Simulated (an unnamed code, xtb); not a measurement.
## Redistribution: C3H7Br + C2H5Cl → C3H7Cl + C2H5Br

Species: C3H7Br (1-bromopropane) `CCCBr`, singlet; C2H5Cl (chloroethane) `CCCl`, singlet; C3H7Cl (1-chloropropane) `CCCCl`, singlet; C2H5Br (bromoethane) `CCBr`, singlet. The partners trade Br for Cl; both sit on C, so the bond types are kept.

Shapes, held fixed at every level: PBE0-D4/def2-TZVP. Flexible molecules stand in one conformer, not always the lowest. Programs: unnamed code, xtb 6.7.1. Electronic energies: no zero-point or thermal term.

```tsv
level	kind	ΔE (kJ/mol)	less CCSD(T)/def2-TZVPP	core time (sum over the molecules)
GFN2-xTB	semi-empirical	+1.5	+1.1	–
PBE-D4/def2-TZVPP	GGA	+0.1	-0.3	22 s
r2SCAN-D4/def2-TZVPP	meta-GGA	+0.1	-0.3	40 s
B3LYP-D4/def2-TZVPP	global hybrid	0.0	-0.4	36 s
wB97X-V/def2-TZVPP	range-separated hybrid	+0.1	-0.3	65 s
MP2/def2-TZVPP	perturbation theory	+0.7	+0.3	–
CCSD/def2-TZVPP	coupled cluster or CI	+0.3	-0.1	–
CCSD(T)/def2-TZVPP	coupled cluster or CI	+0.4	0.0	15 min
```

The highest level, CCSD(T)/def2-TZVPP, gives ΔE = +0.4 kJ/mol; the levels span 0.0 to +1.5. That is about zero within the method's error. The column of differences is taken from that level and isn't an error. No measured value is set beside it here. Relativity is left out for Br. Outer-core shells of Br are correlated in most correlated rows, in sets that cover them unevenly. Core time is wall time times threads, on shared x86 and Arm servers, and rough.

Timing: 32 timed runs behind this, on 1 to 4 threads of various AMD EPYC, Arm Neoverse and Intel Xeon processors (where recorded). For example: CCSD(T)/def2-TZVPP single point in the unnamed code (4 runs, 8 to 11 atoms), 26 s to 7.6 min each on 2 to 4 threads. Each time covers all that its run computed. Some hosts were shared, and the unnamed code was a development build.
